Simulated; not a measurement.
Results of a calculation; reference values are marked as such.
All-electron atom: Cl4+ in [Ne] 3s2 3p1.

Code: a radial shooting solver on a logarithmic mesh with Libxc functionals. Model: scalar-relativistic Kohn-Sham, BLYP, spin-unpolarised, spherical densities, point nucleus.

Energy parts (Ry):
| part | energy |
|---|---|
| total | -913.75203 |
| kinetic | 918.11951 |
| electron-nucleus | -2118.86964 |
| Hartree | 340.06339 |
| exchange-correlation | -53.06528 |

Orbitals (lengths in bohr, moments of r in powers of bohr; r(max) is where P^2 peaks; r(90%) holds 90 % of the orbital's charge):
orbital  occ.  eigenvalue (Ry)    <r^2>   r(max)   <1/r>  r(90%)
1s          2        -207.2238  0.01113  0.05946   16.68   0.162
2s          2        -23.24818   0.2330   0.3611   3.318   0.693
2p          6        -18.79819   0.2038   0.3004   3.220   0.672
3s          2         -5.41521    2.085    1.200   1.032    2.00
3p          1         -4.37078    2.420    1.265  0.9413    2.18
3d          0         -2.90484    3.140    1.332  0.7473    2.56
4s          0         -2.19219    9.919    2.865  0.4660    4.22

The highest occupied level is 3p at -59.467 eV. For comparison, the ionisation energy in NIST's Atomic Spectra Database is 67.7 eV (semi-empirical). In exact Kohn-Sham theory the highest level is minus the ionisation energy, but local and semilocal functionals leave it too shallow, through self-interaction and a potential that decays too fast; potentials with the right tail come closer.

Beside tabulated values, note that spin-unpolarised runs miss the spin-polarisation part of the exchange energy of open shells.

The calculation behind this took 0.09 s (wall time) on one thread (processor not recorded).
